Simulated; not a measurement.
Species: Db III. Configuration: [Rn] 5f14 6d2 7p1 (not the ground configuration). All-electron calculation, scalar-relativistic Kohn-Sham, LDA (Slater exchange, Perdew-Wang correlation), spin-polarised, spherical densities, finite nucleus; open shells are filled with parallel spins first (spin-orbit coupling, left out, can overturn this in heavy ions); Fermi nuclear charge, rms radius 5.96 fm (estimated from 0.836 A^(1/3) + 0.57 fm). Program: a radial shooting solver on a logarithmic mesh with Libxc functionals.

Local quantities along the radius. ELF = 1/(1 + alpha^2) is the electron localisation function; alpha = (tau - tau_W)/tau_unif compares the Pauli kinetic energy density with that of the uniform gas (summed over spins). tau is taken from the large components.

```
   r/bohr * ELF (the largest magnitude, 1, reaches the edge; | marks zero)
0.0004781 |                                                      *
0.0006583 |                                                      *
0.0009066 |                                                      *
 0.001249 |                                                      *
 0.001719 |                                                      *
 0.002368 |                                                      *
 0.003261 |                                                      *
 0.004491 |                                                     *
 0.006135 |                                                   *
 0.008448 |                                           *
  0.01163 |                         *
  0.01602 |                  *
  0.02206 |                            *
  0.03039 |                                        *
  0.04185 |                                   *
  0.05763 |                   *
  0.07936 |                           *
   0.1093 |                                     *
   0.1505 |                   *
   0.2073 |                             *
   0.2854 |                                     *
   0.3931 |                *
   0.5413 |                               *
   0.7454 |                              *
    1.018 |                         *
    1.402 |                            *
    1.931 |                 *
     2.66 |       *
    3.663 |             *
    5.044 |         *
    6.946 |*
    9.566 *
```

On this mesh the ELF has minima near r = 0.016, 0.058, 0.18, 0.39, 1.0, 2.7 bohr, which separate the shells, and maxima near 0.036 (0.74), 0.11 (0.69), 0.24 (0.69), 0.64 (0.64), 1.4 (0.53), 4.3 (0.26).

Cost: the calculation behind this needed 0.36 s of wall time on one thread (processor not recorded).
